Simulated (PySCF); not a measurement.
Al(H)(OH)(OSiH3) (AlH5O2Si), SMILES [OH][AlH][O][SiH3]. Atoms are numbered in the order given.

```xyz
9

Al    -0.5669     0.8537     0.8687
H     -1.9595     0.8186     1.5790
O      0.4539     2.1638     1.2177
H      1.3333     2.3307     0.8678
O     -0.0916    -0.3693    -0.2099
Si     0.2788    -1.6136    -1.2258
H     -0.5515    -2.8139    -0.9129
H      1.7182    -1.9847    -1.0849
H      0.0270    -1.2153    -2.6422
```
Charge 0, spin multiplicity 1.

Geometry optimised at B3LYP-D3(BJ)/def2-SVP. One conformer was computed; it need not be the lowest.

These are PBE0/def2-TZVP (PySCF) values and carry that method's errors.

Atomic charges (e):

```csv
atom,Löwdin,IAO,meta-Löwdin
Al1,0.07,1.17,1.04
H2,-0.11,-0.22,-0.15
O3,-0.14,-0.83,-0.78
H4,0.18,0.37,0.35
O5,-0.01,-0.92,-0.86
Si6,0.14,0.89,0.75
H7,-0.05,-0.15,-0.12
H8,-0.05,-0.15,-0.12
H9,-0.05,-0.15,-0.12
```
